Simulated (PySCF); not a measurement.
The PySCF input:
```python
from pyscf import gto, scf, mp

mol = gto.M(
    atom='''
C     1.838378    0.507686    0.145237
N     0.470152    0.430494    0.367500
C    -0.351183   -0.324369   -0.548644
C    -1.737169   -0.545382    0.044242
H     2.310593   -0.390535   -0.207466
H     2.387025    1.144895    0.812663
H     0.054203    1.310435    0.645959
H    -0.444851    0.178866   -1.525646
H     0.142965   -1.285158   -0.716877
H    -1.658030   -1.048781    1.004448
H    -2.338236   -1.156372   -0.623640
H    -2.244886    0.405585    0.193051
''',
    basis='cc-pvdz',
    charge=0,
    spin=1,
    verbose=4,
)

mf = scf.UHF(mol)
mf.kernel()

pt = mp.MP2(mf)
pt.kernel()
print('E(MP2) = %.10f' % pt.e_tot)
```

### Question
What does this run give for the SCF-reference Mulliken (on the basis functions themselves) charges in atom order, MP2 correlation energy, total energy, SCF-reference <S^2>, number of basis functions, SCF-reference dipole moment?

### Answer

```yaml
SCF-reference Mulliken (on the basis functions themselves) charges in atom order: C1 -0.01, N2 -0.33, C3 0.08, C4 -0.04, H5 0.03, H6 0.03, H7 0.10, H8 0.02, H9 0.03, H10 0.04, H11 0.03, H12 0.02
MP2 correlation energy: -0.5910 Eh
total_energy: -173.2601 Eh
SCF-reference <S^2>: 0.761
number_of_basis_functions: 96
SCF-reference dipole moment: 0.81 D
```

These values belong to the state on which the SCF converged, which isn't shown to be the lowest.
